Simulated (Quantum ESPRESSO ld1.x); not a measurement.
All-electron atom: U64+ in [Ar] 3d10 (the NIST ground configuration).

All-electron calculation, scalar-relativistic Kohn-Sham, LDA (Slater exchange, Perdew-Zunger correlation), spin-polarised, spherical densities, point nucleus. Program: ld1.x of Quantum ESPRESSO 7.5.

Energy parts (Ry):
total: -48643.043
kinetic: 58351.458
electron-nucleus: -113643.264
Hartree: 7249.887
exchange-correlation: -601.124

Orbitals (lengths in bohr, moments of r in powers of bohr):
orbital  occ.  eigenvalue (Ry)  <1/r>
1s          2         -8829.99  123.0
2s          2         -1889.97  29.04
2p          6         -1620.31  24.21
3s          2         -681.356  10.93
3p          6         -605.496  9.584
3d         10         -543.400  8.895

The highest occupied level is 3d at -7393.3 eV. The density falls to 0.001 e/bohr^3 at r = 0.51 bohr. Summed over all electrons, <r^2> = 0.4366 bohr^2, which gives a Langevin (diamagnetic) susceptibility term of -0.346 x 10^-6 cm^3/mol. For comparison, the ionisation energy in NIST's Atomic Spectra Database is 7393 eV (theoretical). In exact Kohn-Sham theory the highest level is minus the ionisation energy; the functional's error, spin-orbit coupling or QED terms that a run lacks, the filling of open shells and the uncertainty of a tabulated value can all part the two.

Beside tabulated values, note that scalar-relativistic runs lack spin-orbit coupling.

Run time: the run behind this took 0.61 s on one thread (processor not recorded).
